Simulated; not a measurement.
`BB(C)C` + `N=C(O)Cl` → `BOC(=N)Cl` + `CBC` at 600 K and 1 bar (cleavage of the B–B bond).

Isolated molecules relaxed with PBE0-D4/def2-TZVP; ΔE leaves out vibrations. CBS: MP2 limit from def2 TZ/QZ plus the TZ coupled-cluster correction, frozen cores. Each species was taken in one conformer, which may not be the lowest.

```tsv
species	CCSD(T)/CBS energy (Eh)	H − E (kJ/mol)	S (J/(mol·K))
`BB(C)C`	-130.47941	314.2	413.9
`N=C(O)Cl`	-628.89533	134.5	334.5
`BOC(=N)Cl`	-654.30551	175.5	388.2
`CBC`	-105.11307	269.5	357.3
```

H − E and S are ideal-gas, rigid-rotor, harmonic terms from PBE0-D4/def2-TZVP, for one conformer and one mirror image of each species. 1 Eh = 2625.50 kJ/mol, R = 8.31446 J/(mol·K).

Task: By hand: ΔE, ΔH, ΔS and ΔG.

Result: ΔE = (-654.30551) + (-105.11307) − (-130.47941) − (-628.89533) = -0.04384 Eh = -115.1 kJ/mol. Δ(H − E) = 175.5 + 269.5 − 314.2 − 134.5 = -3.7, so ΔH = -118.8 kJ/mol. ΔS = 388.2 + 357.3 − 413.9 − 334.5 = -2.9 J/(mol·K). ΔG = -118.8 − 600 × (-2.9)/1000 = -117.1 kJ/mol.

Task: By hand: the equilibrium constant, and the temperature at which ΔG would vanish if ΔH and ΔS stayed fixed.

Result: log₁₀ K = −ΔG/(RT ln 10) = 10.2. ΔG = 0 at ΔH/ΔS = 40966 K, far beyond where these terms or the molecules hold.

The number of gas molecules stays the same, so ΔS is small and ΔH decides. A doubt of 5 kJ/mol in ΔE shifts log₁₀ K by 0.4 here. Other conformers and mirror images would add mixing entropy, several J/(mol·K) or more a flexible species. These are equilibria of isolated gas molecules and say nothing of rates. Largest T1 diagnostic: 0.014 (customary marks: 0.02 for closed shells, 0.045 for open ones).

Wall-clock times of runs on species here (6 to 12 atoms): PBE0-D4/def2-TZVP relaxation (4 runs), 20 to 73 s each; PBE0-D4/def2-TZVP vibrational analysis (4 runs), 58 s to 3.9 min each. They ran on 2 threads of various Arm Neoverse processors (where recorded). Some hosts were shared with other jobs. The program was a development build.
